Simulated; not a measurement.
Reactions of CH7B2FSi, SMILES `B[SiH](C)BF`.

Isolated molecules relaxed with PBE0-D4/def2-TZVP; ΔE leaves out vibrations. CCSD(T)/CBS is the MP2 limit (def2-TZVPP, def2-QZVPP) plus CCSD(T) − MP2 in def2-TZVPP, frozen cores. This one scheme is used for every species. For Ge outer-core shells are correlated without core-valence functions, which leaves a few kJ/mol of doubt a bond. Scalar relativity is left out up to krypton. Each species was taken in one conformer, which may not be the lowest. Close contacts that the SMILES don't draw, and that count in the energies: Zn···N 2.48 Å in `NC[CH2][ZnH]`.

(1) Order these by ΔE at CCSD(T)/CBS, lowest first. (An estimate is asked.)
A. `B[SiH](C)BF` + `CC(F)[SiH3]` → `B[SiH](C)[SiH3]` + `CC(F)BF`
B. `B[SiH](C)BF` + `NB1CO1` → `BB1CO1` + `C[SiH](N)BF`
C. `B[SiH](C)BF` + `C=NBC` → `B[SiH](C)N=C` + `CBBF`
D. `B[SiH](C)BF` + `CO[SiH2][SiH3]` → `B[SiH](C)B[SiH3]` + `CO[SiH2]F`
E. `B[SiH](C)BF` + `NC[CH2][ZnH]` → `BC[CH2][ZnH]` + `C[SiH](N)BF`
F. `B[SiH](C)BF` + `C[NH][GeH3]` → `C[N]([GeH3])BF` + `B[SiH2]C`
G. `B[SiH](C)BF` + `[OH][GeH3]` → `FB[O][GeH3]` + `B[SiH2]C`
H. `B[SiH](C)BF` + `[NH2][AlH2]` → `[NH2][AlH][BH]F` + `B[SiH2]C`

Largest T1 diagnostic: 0.016, for `BB1CO1`.

Answers

(1) G (-1.87 eV), F (-1.76 eV), E (-1.19 eV), A (-0.53 eV), D (-0.17 eV), H (+0.20 eV), B (+0.42 eV), C (+0.79 eV).

Wall-clock times of runs on species here (6 to 15 atoms): PBE0-D4/def2-TZVPP single point (22 runs), 0.4 to 4.4 s each; PBE0-D4/def2-TZVP vibrational analysis (16 runs), 11 s to 3.2 min each. They ran on 2 to 4 threads of various AMD EPYC, Arm Neoverse and Intel Xeon processors (where recorded). Some hosts were shared with other jobs. The program was a development build.
